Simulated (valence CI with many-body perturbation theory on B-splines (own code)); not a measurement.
A CI+MBPT run for Th⁸⁵⁺

Calculated by configuration interaction combined with many-body perturbation theory (CI+MBPT): three valence electrons over a frozen Dirac-Fock core [He], a basis of 6 s, 6 p, 5 d, 3 f, 1 g functions for each j, with the one-electron correlation potential Σ1 (screened to all orders), the two-electron term Σ2, the three-electron term Σ3, Breit, model QED; selected single and double excitations, second order for the rest, scaled by the run's own slope (own B-spline code, finite nucleus).

Command, and the settings that its task file holds:

```sh
python run_cv.py task.json out
```

```
atom Th  Z=90  mass_number=232  rms_radius_fm=5.7848
core [He]
valence 2s2 2p1
avg = 1
basis = S
breit = 1
cap = 10000
capref = 1200
cscale = 1
de = 0.0
dress = 0
eps = 2e-08
extrap = 1
h = 0.27
hh = 1
l2 = 3
lcore = 6
maxit = 3
n2 = 5
natural = 1
nlev = 21
nno = [3, 3, 3, 2, 1]
nroot = 26
nsp = [3, 3, 2, 1, 0]
pt2 = 1
qed = 1
rpa = 1
s1 = 1
s2 = 1
s3 = 1
screen = 1
tol = 2e-05
whole = 1
```

It took 6.5 s on 1 thread of Arm Neoverse V1 (shared host).

Log. The first blocks belong to the next ion, which gives the ionisation energy. Fields: 2J, parity (1 odd), roots, reference size, generating configurations, candidates as configurations/state functions, variational space P, stored matrix elements, Davidson steps; e2 is the range of second-order energies in hartree. The first line gives the box (bohr), its intervals, the orbitals and the steps of their self-consistent field. Window is the range of levels sought, series limit the energy at which the first omitted orbital would enter, core excitation an estimate of the first excitation out of the core, left out the lowest levels not solved, and shifts from estimates the range by which levels moved from their first estimate, all in cm⁻¹.

```
rmax 0.7 intervals 51 orbitals 36 references ['2s2 2p', '2s 2p2', '2p3'] scf 2 t 0.3
2J=0 par=0 roots 2 ref 15 generators 2 cand 92/92 P 107/107 nnz 0 it 0
   second order: generators 3 cand 0/0 e2 -0.00000 -0.00000
2J=0 par=1 roots 2 ref 11 generators 2 cand 73/73 P 84/84 nnz 0 it 0
   second order: generators 5 cand 0/0 e2 -0.00000 -0.00000
2J=2 par=1 roots 2 ref 28 generators 2 cand 188/188 P 214/214 nnz 0 it 0
2J=2 par=1 roots 2 ref 28 generators 2 cand 2/2 P 216/216 nnz 0 it 0
   second order: generators 2 cand 0/0 e2 -0.00000 -0.00000
reference levels 291, estimated 148, window 140874409 1/cm; series limit 188871074, core excitation 737731161
2J=1 par=1 roots 7 ref 32 generators 6 cand 86/111 P 1661/2437 nnz 0 it 3
2J=1 par=1 roots 7 ref 32 generators 8 cand 68/82 P 1676/2461 nnz 0 it 3
   second order: generators 11 cand 128/161 e2 -0.00000 -0.00000
2J=1 par=0 roots 8 ref 34 generators 7 cand 102/122 P 1690/2508 nnz 8e+05 it 3
2J=1 par=0 roots 8 ref 34 generators 10 cand 89/102 P 1706/2533 nnz 8.2e+05 it 3
   second order: generators 11 cand 73/77 e2 -0.00000 -0.00000
2J=3 par=1 roots 7 ref 47 generators 8 cand 584/1144 P 1558/3098 nnz 1.3e+06 it 3
2J=3 par=1 roots 7 ref 47 generators 11 cand 474/994 P 1597/3193 nnz 1.4e+06 it 3
   second order: generators 11 cand 435/899 e2 -0.00000 -0.00000
2J=3 par=0 roots 5 ref 45 generators 6 cand 575/1129 P 1464/2931 nnz 1.2e+06 it 3
2J=3 par=0 roots 5 ref 45 generators 8 cand 386/743 P 1493/2984 nnz 1.2e+06 it 3
   second order: generators 9 cand 450/831 e2 -0.00000 -0.00000
2J=5 par=0 roots 3 ref 39 generators 4 cand 541/1326 P 1404/3049 nnz 1.3e+06 it 3
2J=5 par=0 roots 3 ref 39 generators 5 cand 335/814 P 1440/3149 nnz 1.4e+06 it 3
   second order: generators 6 cand 463/996 e2 -0.00000 -0.00000
2J=5 par=1 roots 2 ref 36 generators 3 cand 519/1263 P 1355/2966 nnz 1.3e+06 it 3
2J=5 par=1 roots 2 ref 36 generators 4 cand 345/833 P 1384/3033 nnz 1.3e+06 it 3
   second order: generators 5 cand 416/929 e2 -0.00000 -0.00000
2J=7 par=1 roots 1 ref 21 generators 1 cand 201/436 P 1178/2647 nnz 1.1e+06 it 3
2J=7 par=1 roots 1 ref 21 generators 2 cand 186/416 P 1207/2706 nnz 1.1e+06 it 3
   second order: generators 2 cand 157/357 e2 -0.00000 -0.00000
left out: unestimated 204365910, estimated 149501565, shifts from estimates -0 to 5
operators 0.1
```

The Davidson iterations stopped at their limit. The settings are bad on purpose, so the numbers may not be properties of the ion.

The last digits are not significant, and no measured levels were compared; by estimate large intervals hold to a few tenths of a per cent, small ones and those within an open d or f shell to about a per cent.

```yaml
Valence_energy: -3372.597 hartree
Ionisation_energy: "29961 eV (NIST: 29970 ± 220 eV (theoretical))"
Reference_configurations_for_the_orbitals: 2s2 2p, 2s 2p2, 2p3
Radial_orbitals: 36
Box_radius: 0.6787 bohr
Largest_variational_space: 3193
Lowest_levels: (2s^2 2p1/2) J=1/2 0.00, (2s 2p1/2^2) J=1/2 3131.9, (2s^2 2p3/2) J=3/2 29605, (2s 2p1/2 2p3/2) J=3/2 [a] 31830, (2s 2p1/2 2p3/2) J=5/2 32179, (2s 2p1/2 2p3/2) J=1/2 32994, (2s 2p1/2 2p3/2) J=3/2 [b] 32995, (2p1/2^2 2p3/2) J=3/2 36197, (2s 2p3/2^2) J=5/2 61583, (2s 2p3/2^2) J=1/2 62749, (2s 2p3/2^2) J=3/2 62754, (2p1/2 2p3/2^2) J=3/2 65256, (2p1/2 2p3/2^2) J=5/2 65425, (2p1/2 2p3/2^2) J=1/2 66064 × 10³ cm⁻¹
```

Levels are named by their leading jj configuration (3d3/2^4 stands for four electrons in 3d with j = 3/2), which in mixed levels can hold well under half, so a name can repeat and another be missing. Letters in brackets count levels of one name in rising energy.
